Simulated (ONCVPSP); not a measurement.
## Fr, ONCV: configuration errors across variants

| Item | Value |
| --- | --- |
| Element | francium (Fr) |
| Generator | ONCVPSP 4.0.1 |
| Type | optimised norm-conserving Vanderbilt (ONCV) |
| Functional | PBE |
| Relativity | scalar-relativistic |
| Frozen core | [Xe] 4f14 5d10 |
| Valence charge | 9 |
| Reference configuration | 6s2 6p6 7s1 |
| Partial waves | 6s+7s: rc 2.65 bohr, ncon 4, nbas 8, qcut 3.9 1/bohr, 2 projectors; 6p: rc 2.85 bohr, ncon 3, nbas 8, qcut 5.1 1/bohr, 2 projectors, debl 0.7 Ha; d scattering state at 0.25 Ha: rc 2.85 bohr, ncon 4, nbas 8, qcut 3.5 1/bohr, 2 projectors, debl 3.5 Ha |
| Local potential | polynomial inside 2.15 bohr (lpopt 5, dvloc0 6 Ha) |
| Core correction | Teter function, fcfact 3.5, rcfact 1.35 |

All-electron excitation energies from the reference (eV): (1) 6s2 6p6 7s0 4.035; (2) 6s2 6p6 7s0.5 1.534; (3) 6s2 6p6 7s0 7p1 1.607; (4) 6s1 6p6 7s1 33.308.

2 further variants failed, have other tests or too few solved ones, and are left out.

Errors AE − PS in meV (a dash: test not solved or not reliable):

| change | (1) | (2) | (3) | (4) | bound ghosts | GHOST(+) flags above zero |
| --- | --- | --- | --- | --- | --- | --- |
| base | -0.4 | -0.1 | -0.1 | -146 | none | none |
| p: qcut 3.4 | -0.3 | -0.1 | 0.0 | -105 | none | none |
| p: qcut 4.7 | -0.4 | -0.1 | 0.0 | -136 | none | none |
| p: qcut 5.7 | -0.5 | -0.1 | -0.1 | -161 | none | none |

(1) Give the same row for: p: qcut 3.9.

Results:

(1) -0.4, -0.1, 0.0, -115; bound ghosts: none; GHOST(+) flags above zero: none.

Run times: 5 timed runs behind this took 4.5 to 4.6 s of wall time each (median 4.5 s), on one thread (processor not recorded).
